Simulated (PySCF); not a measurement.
PySCF 2.14.0 with density-fitted response routines calculation with coordinates at the GFN2-xTB level and NMR shieldings at PBE0/pcSseg-1/GIAO; isolated molecule, one conformer, one averaged value for each set of equivalent atoms, no relativistic terms.

Shifts are taken against calculated references (same method and geometry level): TMS for $^{1}$H and $^{13}$C. Shifts are as computed. Against solution values, carbons near 30 ppm lie about +3 ppm off and those near 130 ppm about +5 ppm. Of 1211 compounds with measured shifts, 218 miss one by over three times the rms of a fit or turn the order of signals round; such compounds aren't used in these exercises. OH and NH positions are gas-phase values without hydrogen bonding to other molecules.

Question: Order these molecules by the shift of their most deshielded carbon-bound hydrogen, lowest δ first.
A. C=CCNN=C(C)C
B. C=Cc1cnn([SiH](C)C)c1
C. CCCF

Answer: C (4.63 ppm, hydrogen on an sp3 CH2 bonded to F), A (6.43 ppm, hydrogen on an alkene CH), B (7.98 ppm, hydrogen on an aromatic CH next to a ring nitrogen).

Question: Order these molecules by the shift of their most shielded carbon, lowest δ first.
A. C=CCNN=C(C)C
B. C=Cc1cnn([SiH](C)C)c1
C. [SiH3]C#C[SiH2]O[SiH3]
D. CCCF

Answer: B (-0.7 ppm, methyl carbon bonded to Si), D (9.6 ppm, methyl carbon), A (14.7 ppm, methyl carbon), C (111.7 ppm, alkyne carbon).

Question: How many $^{13}$C and $^{1}$H signals does each give (equivalence by symmetry and fast rotation, but not about amide C–N or C=N bonds)? `C=CCNN=C(C)C`, `[SiH3]C#C[SiH2]O[SiH3]`, `C=Cc1cnn([SiH](C)C)c1`, `CCCF`

Answer: C=CCNN=C(C)C: 6 C, 7 H; [SiH3]C#C[SiH2]O[SiH3]: 2 C, 3 H; C=Cc1cnn([SiH](C)C)c1: 6 C, 7 H; CCCF: 3 C, 3 H.

Run times: 4 timed runs behind this (PBE0/pcSseg-1 NMR shielding; inputs of 11 to 22 atoms) took 5.9 to 52 s of wall time each, on one thread of Arm Neoverse V1 (where recorded). Some hosts were shared with other jobs, which can slow a run.
